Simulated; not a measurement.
Reactions of `[OH][Zr]([OH])([F])[F]`.

Isolated molecules relaxed with PBE0-D4/def2-TZVP; ΔE leaves out vibrations. CCSD(T)/CBS adds triple-zeta CCSD(T) − MP2 to the extrapolated MP2 energy (def2 sets, frozen cores). DFT in def2-TZVPP. def2 core potentials past Kr. For Br, Ga, I, In, Mo, Se, Zr outer-core shells are correlated without core-valence functions, which leaves a few kJ/mol of doubt a bond. Scalar relativity is left out up to krypton. Each species was taken in one conformer, which may not be the lowest.

```
                                                                                                       reaction  ωB97X-V (kJ/mol)  r2SCAN-D4 (kJ/mol)
                       `[OH][Zr]([OH])([F])[F]` + `[SeH]C1C[SiH2]1` → `[OH][Zr]([F])([F])[SeH]` + `OC1C[SiH2]1`                88                  80
                              `[OH][Zr]([OH])([F])[F]` + `CC(F)(Cl)I` → `[OH][Zr]([OH])([F])[I]` + `CC(F)(F)Cl`                -4                  -5
                                        `[OH][Zr]([OH])([F])[F]` + `C=NCS` → `[OH][Zr]([F])([F])[SH]` + `C=NCO`                61                  55
                              `[OH][Zr]([OH])([F])[F]` + `C[SiH](N)S` → `[OH][Zr]([F])([F])[SH]` + `C[SiH](N)O`                 2                  -5
`[OH][Zr]([OH])([F])[F]` + `[CH3][Mo](=[S])(=[S])[Cl]` → `[CH3][Zr]([OH])([F])[F]` + `[OH][Mo](=[S])(=[S])[Cl]`                77                  67
              `[OH][Zr]([OH])([F])[F]` + `[SH][Al]([Cl])[Br]` → `[OH][Zr]([F])([F])[Br]` + `[OH][Al]([SH])[Cl]`                -8                 -14
                                       `[OH][Zr]([OH])([F])[F]` + `CCCCS` → `[OH][Zr]([OH])([F])[SH]` + `CCCCF`               112                 108
          `[OH][Zr]([OH])([F])[F]` + `[CH3][In]([NH2])[Br]` → `[OH][Zr]([F])([F])[Br]` + `[CH3][In]([NH2])[OH]`                87                  82
                  `[OH][Zr]([OH])([F])[F]` + `N=[CH][GaH][NH2]` → `[NH2][Zr]([OH])([F])[F]` + `N=[CH][GaH][OH]`                59                  55
                          `[OH][Zr]([OH])([F])[F]` + `C#C[SiH]1CS1` → `C#[C][Zr]([OH])([OH])[F]` + `F[SiH]1CS1`                57                  58
```

(1) Give the CCSD(T)/CBS values in the same order. (Estimate.)

Largest T1 diagnostic: 0.025, for `[CH3][Mo](=[S])(=[S])[Cl]`, so its coupled-cluster energy is less sure.

Answers

(1) The program gave: 91, 6, 63, -2, 84, -9, 113, 81, 60, 51 kJ/mol.

Wall times of runs on species here (5 to 15 atoms): PBE0-D4/def2-TZVPP single point (29 runs), 1.8 to 16 s each on 2 to 4 threads; wB97X-V/def2-TZVPP single point (29 runs), 4.1 to 36 s each on 2 to 4 threads; PBE0-D4/def2-TZVP relaxation (29 runs), 8 s to 2 min each on 2 to 4 threads, plus one NVIDIA H100 GPU for 4 of the runs; CCSD(T)/def2-TZVPP single point (29 runs), 3.5 s to 18 min each on 2 to 4 threads, plus one NVIDIA H100 GPU for 4 of the runs. They ran on various AMD EPYC, Arm Neoverse and Intel Xeon processors (where recorded). Some hosts and some GPUs were shared with other jobs. The program was a development build.
